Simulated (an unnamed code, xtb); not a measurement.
**Isomers of C4H5NS2 in order of energy**

7 gas-phase structures of C4H5NS2, from a drawn sample of its isomers (lower ones may exist). Each was relaxed with GFN2-xTB; where two conformers were screened, the lower at r2SCAN-D4/def2-SVP is listed:

A. `CSc1nccs1`, a singlet
B. `Nc1ccc(S)s1`, a singlet
C. `CSc1cscn1`, a singlet
D. `CSc1cncs1`, a singlet
E. `Cc1ncc(S)s1`, a singlet
F. `N#C[C@@H]1CSCS1`, a singlet
G. `CSc1ccsn1`, a singlet

**Question.** Make a reasoned guess at their ranking by r2SCAN-D4/def2-SVP single-point energy.

**Answer.** Calculated order at r2SCAN-D4/def2-SVP: E (0.000), A (0.088), C (0.189), D (0.279), G (0.292), B (0.350), F (0.758) eV. Less than 1 kcal/mol parts D and G, so the order within that pair means little.

Energies above the lowest of each column, in eV; the last columns are at B3LYP/def2-SVP geometries and were run for some of them only (a dash: not run or not comparable):

```csv
structure,GFN2-xTB,HF/STO-3G,r2SCAN-D4/def2-SVP,B3LYP/def2-SVP,CCSD(T)/def2-SVP + ΔMP2/def2-TZVPP
E,0.000,0.543,0.000,0.000,0.000
A,0.204,0.441,0.088,0.082,0.027
C,0.245,0.561,0.189,0.172,0.091
D,0.352,0.606,0.279,0.270,–
G,0.258,0.669,0.292,0.263,0.067
B,0.596,1.254,0.350,–,–
F,1.227,0.000,0.758,–,–
```

CCSD(T)/def2-SVP + ΔMP2/def2-TZVPP puts E lowest of those it was run on, with A within 1 kcal/mol; HF/STO-3G picks F. CCSD(T)/def2-SVP + ΔMP2/def2-TZVPP orders those it was run on as E (0.000), A (0.027), G (0.067), C (0.091) eV. Less than 1 kcal/mol parts E and A; A and G; G and C, so the order within those pairs means little. Some further structures that were screened fall inside this span and aren't listed. Flexible structures stand in one conformer each, not always the lowest. Frequencies (GFN2-xTB) were run for A, C, E, G alone. The ΔMP2 step shifts differences by up to 0.280 eV, which makes them less sure. ΔMP2 is the change of the MP2 energy from the smaller to the larger basis.

Over these structures GFN2-xTB departs from r2SCAN-D4/def2-SVP by 0.129 eV on average once a common shift is removed. The r2SCAN-D4/def2-SVP energy: about 1.9 s on a shared host (unnamed code).

Hardware for the timed runs behind this: 4 threads of Arm Neoverse V1. The machines were shared with other jobs. The unnamed code was a development build.
